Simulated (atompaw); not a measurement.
Plane-wave convergence, PAW (atompaw) potential for Sm (Z = 62)

| Property | Result |
| --- | --- |
| Element | samarium |
| Generator | atompaw 4.2.0.5 |
| Type | PAW |
| Functional | PBEsol |
| Relativity | scalar-relativistic |
| Frozen core | [Kr] 4d10 4f6 |
| Valence charge | 10 |
| Reference configuration | 5s2 5p6 5d0 6s2 6p0 |
| Partial waves | 5s (bound): rc 2.45 bohr; 6s (bound): rc 2.25 bohr; 5p (bound): rc 1.90 bohr; 6p (bound, empty): rc 3.00 bohr; 5d (bound, empty): rc 3.00 bohr; 5d channel at 0.2 Ry: rc 3.00 bohr |
| Local potential | bessel scheme, radius 2.90 bohr |
| Core correction | smooth core density matched at 2.80 bohr |
| Augmentation charge | besselshape compensation charge, radius 2.45 bohr; PAW radius 3.00 bohr; waves and projectors: custom polynom2 7 10 vanderbiltortho |

The pseudo-atom Hamiltonian at the reference potential is diagonalised in spherical Bessel functions j_l(qr) that vanish at 20 bohr, with q² up to the cutoff. All-electron valence levels (Ry): 5s -3.1825, 6s -0.2647, 5p -1.7086, 6p -0.0876, 5d -0.1249.

Task: How do the lowest levels (Ry) of each channel move with the cutoff, and are there ghosts?

Result:

```csv
cutoff (Ry),s #1,s #2,s #3,p #1,p #2,d #1,f #1,Σ f·Δε (mRy)
8,-3.1652,-0.2636,0.0044,-1.5588,-0.0868,-0.1133,0.0932,936.0
12,-3.1792,-0.2640,0.0043,-1.6937,-0.0873,-0.1227,0.0932,97.4
18,-3.1805,-0.2646,0.0042,-1.7083,-0.0875,-0.1237,0.0932,5.9
25,-3.1820,-0.2647,0.0042,-1.7086,-0.0875,-0.1245,0.0932,1.2
35,-3.1823,-0.2647,0.0042,-1.7086,-0.0875,-0.1248,0.0932,0.6
45,-3.1824,-0.2647,0.0042,-1.7086,-0.0876,-0.1249,0.0932,0.3
400,-3.1825,-0.2647,0.0042,-1.7086,-0.0876,-0.1250,0.0932,0.0
```

Result: no extra level below or beside the all-electron valence levels (s, p, d, f tested); 10 mRy is reached at 18 Ry and 1 mRy at 35 Ry.

Timing: the atompaw run behind this took 25 s of wall time on one thread (processor not recorded).
